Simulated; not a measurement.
The numbers below are computed, except where a source is named.
All-electron atom: Es VII in [Rn] 5f6 7s1 (not the ground configuration).

Code: a radial shooting solver on a logarithmic mesh with Libxc functionals. Model: scalar-relativistic Kohn-Sham, PBEsol, spin-polarised, spherical densities, finite nucleus; open shells are filled with parallel spins first (spin-orbit coupling, left out, can overturn this in heavy ions); Fermi nuclear charge, rms radius 5.85 fm (estimated from 0.836 A^(1/3) + 0.57 fm).

Energy parts (eV):
| part | energy |
|---|---|
| total | -919130.86 |
| kinetic | 1116885.52 |
| electron-nucleus | -2351166.52 |
| Hartree | 329529.62 |
| exchange-correlation | -14379.47 |

Orbitals (lengths in bohr, moments of r in powers of bohr):
| orbital | occ. | eigenvalue (eV) | <r^4> |
|---|---|---|---|
| 1s up | 1 | -139041.6 | 1.313e-07 |
| 1s down | 1 | -139041.6 | 1.313e-07 |
| 2s up | 1 | -26839.41 | 0.00001730 |
| 2s down | 1 | -26839.35 | 0.00001730 |
| 2p up | 3 | -21699.41 | 0.00001708 |
| 2p down | 3 | -21699.35 | 0.00001708 |
| 3s up | 1 | -7007.784 | 0.0006084 |
| 3s down | 1 | -7006.740 | 0.0006083 |
| 3p up | 3 | -5604.670 | 0.0007707 |
| 3p down | 3 | -5603.566 | 0.0007706 |
| 3d up | 5 | -4520.020 | 0.0006018 |
| 3d down | 5 | -4519.134 | 0.0006016 |
| 4s up | 1 | -1931.988 | 0.01183 |
| 4s down | 1 | -1931.283 | 0.01183 |
| 4p up | 3 | -1474.756 | 0.01711 |
| 4p down | 3 | -1474.137 | 0.01709 |
| 4d up | 5 | -1061.818 | 0.02104 |
| 4d down | 5 | -1061.124 | 0.02100 |
| 4f up | 7 | -641.8124 | 0.02158 |
| 4f down | 7 | -640.7718 | 0.02149 |
| 5s up | 1 | -518.8848 | 0.1922 |
| 5s down | 1 | -515.6856 | 0.1905 |
| 5p up | 3 | -371.9789 | 0.3199 |
| 5p down | 3 | -367.9961 | 0.3173 |
| 5d up | 5 | -229.8670 | 0.5837 |
| 5d down | 5 | -225.3479 | 0.5828 |
| 5f up | 6 | -96.7420 | 1.958 |
| 5f down | 0 | -92.2595 | 2.060 |
| 6s up | 1 | -144.9161 | 3.473 |
| 6s down | 1 | -141.2017 | 3.575 |
| 6p up | 3 | -104.3516 | 7.004 |
| 6p down | 3 | -101.5230 | 7.215 |
| 7s up | 1 | -58.4874 | 53.22 |
| 7s down | 0 | -56.4595 | 54.61 |

The highest occupied level is 7s up at -58.487 eV. The configuration is held as typed, so some empty levels lie below it. The density falls to 0.001 e/bohr^3 at r = 3.51 bohr.

The run behind this took 0.34 s on one thread (processor not recorded).
